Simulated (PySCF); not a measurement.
Can point charges reproduce the dipole moment of `Cc1cccc(C)n1` (2,6-lutidine)?

Coordinates (GFN2-xTB, Å) and charges (e) from the PBE0/pcSseg-1 density (PySCF):

```csv
atom,x,y,z,Mulliken,IAO,Hirshfeld,ESP-fitted
C1,-2.316,-1.147,0.346,-0.1609,-0.4369,-0.1233,-0.5557
C2,-1.127,-0.267,0.112,+0.0005,+0.1526,+0.0710,+0.8445
C3,-1.274,1.094,-0.141,-0.1300,-0.2012,-0.0655,-0.6860
C4,-0.138,1.856,-0.350,+0.0190,-0.1197,-0.0360,+0.2193
C5,1.101,1.240,-0.299,-0.1299,-0.2012,-0.0656,-0.6831
C6,1.155,-0.127,-0.039,+0.0004,+0.1526,+0.0711,+0.8289
C7,2.463,-0.853,0.030,-0.1607,-0.4370,-0.1233,-0.5538
N8,0.062,-0.850,0.159,-0.4509,-0.3062,-0.1590,-0.8293
H9,-2.976,-1.130,-0.521,+0.1290,+0.1523,+0.0466,+0.1336
H10,-2.882,-0.798,1.208,+0.1289,+0.1523,+0.0466,+0.1338
H11,-1.984,-2.166,0.523,+0.1276,+0.1644,+0.0449,+0.1552
H12,-2.257,1.539,-0.172,+0.0742,+0.1515,+0.0497,+0.2275
H13,-0.216,2.915,-0.550,+0.0933,+0.1559,+0.0552,+0.1108
H14,2.010,1.801,-0.455,+0.0741,+0.1515,+0.0497,+0.2298
H15,2.285,-1.903,0.241,+0.1276,+0.1644,+0.0449,+0.1563
H16,2.996,-0.762,-0.916,+0.1290,+0.1523,+0.0466,+0.1344
H17,3.090,-0.430,0.813,+0.1289,+0.1523,+0.0466,+0.1338
```

**Question.** What dipole does each set of charges give (1 e·Å = 4.803 D), and what does the density give?

**Answer.** The full density gives (-0.12, 1.57, -0.29) D, 1.60 D in size; dipole vectors point from the negative to the positive end.

```csv
scheme,μx,μy,μz,size (D),share of the full size (%),angle to the full dipole (°)
Mulliken,-0.01,0.17,-0.03,0.17,11,1
IAO,-0.07,0.96,-0.18,0.97,61,0
Hirshfeld,-0.05,0.64,-0.12,0.65,41,0
ESP-fitted,-0.12,1.58,-0.30,1.61,101,0
```

**Question.** Which set comes closest?

**Answer.** Length of the difference vector: ESP-fitted 0.01 D, IAO 0.63 D, Hirshfeld 0.95 D, Mulliken 1.43 D. Closest: ESP-fitted. 

**Question.** What is left for the Hirshfeld atoms' own dipoles?

**Answer.** The Hirshfeld atoms' densities add up to the full density, so μ = Σ q r + Σ (atomic dipoles). The atomic dipoles sum to (-0.12, 1.57, -0.29) − (-0.05, 0.64, -0.12) = (-0.07, 0.93, -0.17) D, 0.95 D in size.

**Question.** With the origin at the mean of the coordinates, (0.000, 0.001, -0.001) Å, which are the largest single terms, by size, of the Mulliken dipole along the direction of the full one?

**Answer.** N8 +1.88, H13 +1.33, H11 -1.27, H15 -1.27, C1 +0.79 D; all 17 atoms together +0.17 D. The single terms depend on the origin, their sum doesn't.

**Question.** Give the size of the full dipole in other units.

**Answer.** 1.60 D = 0.630 au = 0.333 e·Å = 5.34 × 10⁻³⁰ C·m.

Isolated species at its GFN2-xTB geometry, gas phase.

The run behind these numbers computed NMR shieldings as well. The run took 25 s of wall time on Arm Neoverse V1, one thread, shared host.
